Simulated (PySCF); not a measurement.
Electron correlation in Po (polonium, neutral)

Starting occupation: [Xe] 4f14 5d10 6s2 6p4, 6p1/2 with m_j = -1/2, +1/2, 6p3/2 with m_j = +1/2, +3/2. All numbers are calculated (PySCF 2.14, X2C-1e with screened-nucleus spin-orbit coupling, Gaussian nucleus, in x2c-TZVPPall-2c (11s11p9d3f, 110 functions)). Frozen: [Kr] 4d10 4f14; 24 electrons correlated; the 24 highest virtual spinors left out.

MP2 pair energies summed by pair of shells (mhartree):

| pair | energy | share (%) |
| --- | --- | --- |
| 5d3/2-5d5/2 | -114.65 | 19.6 |
| 5d5/2-5d5/2 | -84.21 | 14.4 |
| 5d5/2-6s1/2 | -35.94 | 6.2 |
| 5d3/2-5d3/2 | -35.30 | 6.0 |
| 5d5/2-5p3/2 | -28.70 | 4.9 |
| 5d5/2-6p1/2 | -25.59 | 4.4 |
| 5d3/2-6s1/2 | -22.70 | 3.9 |
| 5d5/2-6p3/2 | -22.21 | 3.8 |
| 6p1/2-6p3/2 | -20.48 | 3.5 |
| 5d3/2-5p3/2 | -20.32 | 3.5 |
| 6p3/2-6s1/2 | -17.50 | 3.0 |
| 5d3/2-6p1/2 | -16.72 | 2.9 |
| 6p1/2-6s1/2 | -14.53 | 2.5 |
| 5d5/2-5p1/2 | -13.38 | 2.3 |
| 5d3/2-6p3/2 | -13.24 | 2.3 |
| 5p3/2-5p3/2 | -10.76 | 1.8 |
| 5p1/2-5p3/2 | -9.32 | 1.6 |
| 5d5/2-5s1/2 | -9.09 | 1.6 |
| 5d3/2-5p1/2 | -8.64 | 1.5 |
| 6p1/2-6p1/2 | -8.10 | 1.4 |
| 5p3/2-5s1/2 | -6.75 | 1.2 |
| 6p3/2-6p3/2 | -6.61 | 1.1 |
| 6s1/2-6s1/2 | -6.56 | 1.1 |
| 5p3/2-6s1/2 | -6.55 | 1.1 |
| 5d3/2-5s1/2 | -6.13 | 1.1 |
| 5p3/2-6p1/2 | -3.60 | 0.6 |
| 5p1/2-5s1/2 | -3.22 | 0.6 |
| 5p1/2-5p1/2 | -2.55 | 0.4 |
| 5p3/2-6p3/2 | -2.36 | 0.4 |
| 5p1/2-6s1/2 | -2.29 | 0.4 |

Total MP2 correlation energy: -583.61 mhartree.

This basis was not built for core-valence correlation, so the inner-shell part is incomplete.

Run time: the PySCF run behind this took 1.2 s of wall time on one thread of Intel Xeon Platinum 8259CL. The host was shared, so the time is rough. Work shared with other runs, such as the integrals, isn't counted.
